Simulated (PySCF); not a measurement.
## A series of derivatives of [SiH3][CH2][GeH3]

Parent skeleton `[SiH3:1][CH2:2][GeH3:3]`; one hydrogen on atom 1 is replaced by X. Hydrogens on one atom are averaged.

[PySCF 2.14.0 with density-fitted response routines: σ from GIAO-PBE0/pcSseg-1; structure optimised with PBE0-D3(BJ)/def2-SVP; one averaged value for each set of equivalent atoms; no solvent model; relativity neglected; a single conformation]

δ = σ(ref) − σ, references computed at the same level: $^{29}$Si (σref 351.99), $^{13}$C (σref 184.41), $^{1}$H (σref 31.27) against TMS; $^{73}$Ge (σref 1330.28) against GeMe4.

Parent (X = H): Si1 -64.4, C2 -15.4, Ge3 -212.7, H(Si1) 4.02, H(C2) -0.14, H(Ge3) 3.95 ppm. Effects are Δδ = δ(X) − δ(H), positive for deshielding.

Known members:
```
    X    Si1    C2    Ge3  H(Si1)  H(C2)  H(Ge3)
SSiH3  +48.7  +7.3  -11.3   +0.71  +0.47   +0.01
```

Four more derivatives gave (Δδ, ppm):
```csv
compound,Si1,C2,Ge3,H(Si1),H(C2),H(Ge3)
1,+17.4,+1.9,-9.0,+0.61,+0.31,-0.19
2,+27.9,-1.2,-3.4,+0.30,+0.15,+0.13
3,+30.6,+1.1,-12.0,+0.33,+0.39,+0.05
4,+43.5,+12.0,-15.7,+0.72,+0.23,-0.04
```

Their substituents are C(S)CH3, CF3, CH2CN, SH. Which is which?

## Answers

1: X = C(S)CH3 (CC(=S)[SiH2][CH2][GeH3]); 2: X = CF3 (FC(F)(F)[SiH2][CH2][GeH3]); 3: X = CH2CN (N#CC[SiH2][CH2][GeH3]); 4: X = SH (S[SiH2][CH2][GeH3]).

Cost: 6 timed runs behind this (PBE0/pcSseg-1 NMR shielding; inputs of 11 to 16 atoms) took 13 to 49 s of wall time each (median 41 s), on one thread of various Arm Neoverse processors. The hosts were shared with other jobs.
